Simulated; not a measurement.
Ideal-gas functions of CH4FNTe (`NC(F)[TeH]`) at 400 K and 1 bar, from a frequency run at PBE0-D4/def2-TZVP.

Molar mass 176.65 g/mol, point group C1 (symmetry number 1), electronic degeneracy 1, moments of inertia 57.208, 243.178, 287.928 u Å². Harmonic wavenumbers (cm⁻¹, unscaled): 120, 203, 233, 280, 514, 565, 604, 661, 989, 1127, 1188, 1285, 1414, 1648, 2154, 3126, 3578, 3688.

Use S(trans) = R[1.5 ln M + 2.5 ln T − 1.1517]; rotational temperatures θ = 24.2544 K / I; S(rot) = R[ln(√π/σ · √(T³/θAθBθC)) + 1.5]; for each mode x = 1.438777 ν̃/T, S = R[x/(eˣ − 1) − ln(1 − e⁻ˣ)] and H = RT x/(eˣ − 1); 1 cm⁻¹ = 0.0119627 kJ/mol; R = 8.31446 J/(mol·K).

Problem. By hand: the entropy, in J/(mol·K).

Solution. Translation 179.5. Rotation: θ = 0.424, 0.0997, 0.0842 K, giving 115.4. Vibration, mode by mode: 15.36, 11.11, 10.02, 8.60, 4.30, 3.72, 3.33, 2.83, 1.11, 0.74, 0.62, 0.46, 0.31, 0.15, 0.03, 0.00, 0.00, 0.00, in all 62.7. Electronic 0.0. Sum 357.6 J/(mol·K).

Problem. By hand: H − E and G − E in kJ/mol, counted from the electronic energy.

Solution. Zero-point energy ½ × 23377 × 0.0119627 = 139.8; thermal vibration 14.0; translation, rotation and pV give 4 RT = 13.3. H − E = 167.1 kJ/mol, and G − E = 167.1 − 400 × 357.6/1000 = 24.1 kJ/mol.

Vibration gives 18 % of the entropy, 15.4 J/(mol·K) of it from the mode under 150 cm⁻¹: soft modes count most, and the harmonic formula is weakest for them. The sum counts one conformer and one mirror image; others add a mixing term.

Wall times of runs on this molecule (8 atoms): PBE0-D4/def2-TZVP relaxation, 23 s; PBE0-D4/def2-TZVP vibrational analysis, 59 s. They ran on 2 threads of AMD EPYC 9R45. The hosts were shared, so the times are rough. The program was a development build.
